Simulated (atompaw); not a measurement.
**Cutoff test, La, PAW (atompaw)**

* Element: La (Z = 57)
* Generator: atompaw 4.2.0.5
* Type: PAW
* Functional: PBE
* Relativity: scalar-relativistic
* Frozen core: [Kr] 4d10
* Valence charge: 11
* Reference configuration: 4f0 5s2 5p6 5d1 6s2 6p0
* Partial waves: 5s (bound): rc 2.75 bohr; 6s (bound): rc 3.00 bohr; 5p (bound): rc 2.40 bohr; 6p (bound, empty): rc 2.85 bohr; 5d (bound): rc 3.00 bohr; 5d channel at 0.15 Ry: rc 3.00 bohr; 4f (bound, empty): rc 0.90 bohr; 4f channel at 3.75 Ry: rc 0.90 bohr
* Local potential: troulliermartins scheme with l = 4 at 0.5 Ry, radius 2.95 bohr
* Core correction: smooth core density matched at 2.10 bohr
* Augmentation charge: besselshape compensation charge, radius 2.70 bohr; PAW radius 3.00 bohr; waves and projectors: custom polynom vanderbiltortho

The pseudo-atom Hamiltonian at the reference potential is diagonalised in spherical Bessel functions j_l(qr) that vanish at 20 bohr, with q² up to the cutoff. All-electron valence levels (Ry): 5s -2.8609, 6s -0.2704, 5p -1.6464, 6p -0.0994, 5d -0.2271, 4f -0.3193.

How do the lowest levels (Ry) of each channel move with the cutoff, and are there ghosts?

| cutoff (Ry) | s #1 | s #2 | p #1 | p #2 | d #1 | f #1 | f #2 | Σ f·Δε (mRy) |
| --- | --- | --- | --- | --- | --- | --- | --- | --- |
| 8 | -2.8603 | -0.2703 | -1.6193 | -0.0989 | -0.2249 | 0.0887 | 0.1923 | 166.6 |
| 10 | -2.8604 | -0.2704 | -1.6422 | -0.0992 | -0.2268 | 0.0887 | 0.1921 | 27.0 |
| 12 | -2.8607 | -0.2704 | -1.6457 | -0.0992 | -0.2268 | 0.0887 | 0.1918 | 4.8 |
| 15 | -2.8608 | -0.2704 | -1.6459 | -0.0993 | -0.2269 | 0.0887 | 0.1916 | 3.1 |
| 18 | -2.8609 | -0.2704 | -1.6461 | -0.0993 | -0.2271 | 0.0886 | 0.1915 | 1.8 |
| 21 | -2.8609 | -0.2705 | -1.6463 | -0.0993 | -0.2271 | 0.0886 | 0.1914 | 0.7 |
| 25 | -2.8609 | -0.2705 | -1.6464 | -0.0993 | -0.2271 | 0.0886 | 0.1911 | 0.2 |
| 30 | -2.8609 | -0.2705 | -1.6464 | -0.0993 | -0.2271 | 0.0886 | 0.1909 | 0.1 |
| 400 | -2.8609 | -0.2705 | -1.6464 | -0.0993 | -0.2271 | -0.3193 | 0.0892 | 0.0 |

Result: no extra level below or beside the all-electron valence levels (s, p, d, f tested); 10 mRy is reached at 12 Ry and 1 mRy at 21 Ry.

The cutoffs count occupied waves only; the empty 4f level needs 140 Ry at the loose tolerance.

Time and hardware: the atompaw run behind this took 25 s on one thread (processor not recorded).
